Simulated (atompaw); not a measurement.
# PBE PAW (atompaw) dataset for actinium, non-relativistic all-electron reference.

```
Element                 : actinium (Ac)
Generator               : atompaw 4.2.0.5
Type                    : PAW
Functional              : PBE
Relativity              : non-relativistic
Frozen core             : [Xe] 4f14 5d10 6s2
Valence charge          : 9
Reference configuration : 5f0 6p6 6d1.5 7s1.5 7p0
Partial waves           : 7s (bound): rc 3.00 bohr; 7s channel at 0.7 Ry: rc 3.00 bohr; 6p (bound): rc 3.00 bohr; 7p (bound, empty): rc 3.00 bohr; 6d (bound): rc 3.00 bohr; 6d channel at 0.35 Ry: rc 3.00 bohr; 5f (bound, empty): rc 2.35 bohr; 5f channel at 4.9 Ry: rc 2.35 bohr
Local potential         : troulliermartins scheme with l = 4 at 1 Ry, radius 2.30 bohr
Core correction         : smooth core density matched at 2.85 bohr
Augmentation charge     : besselshape compensation charge, radius 2.45 bohr; PAW radius 3.00 bohr; waves and projectors: custom polynom gramschmidtortho
```

(1) Estimate the cutoffs (Ry, on a coarse ladder) from which the occupation-weighted sum of valence levels, in a spherical-Bessel basis at the reference potential, stays within 10 and 1 mRy of its value at 400 Ry.

(2) Does the potential have ghost states?

(3) Is the overlap operator S = 1 + Σ q|β⟩⟨β| positive definite (Bessel basis up to 400 Ry)?

Results:

(1) 8 Ry and 15 Ry. The cutoffs count occupied waves only; the empty 5f level needs 21 Ry at the loose tolerance.

(2) Ghost states, extra bound levels that the all-electron valence spectrum of the same l lacks: s at -31.8 eV, s at -11.1 eV. A true bound ghost makes a file unfit for plane-wave use.

(3) Yes: its lowest eigenvalue is 0.18 (s channel).

The atompaw run behind this took 1.8 s of wall time on one thread (processor not recorded).
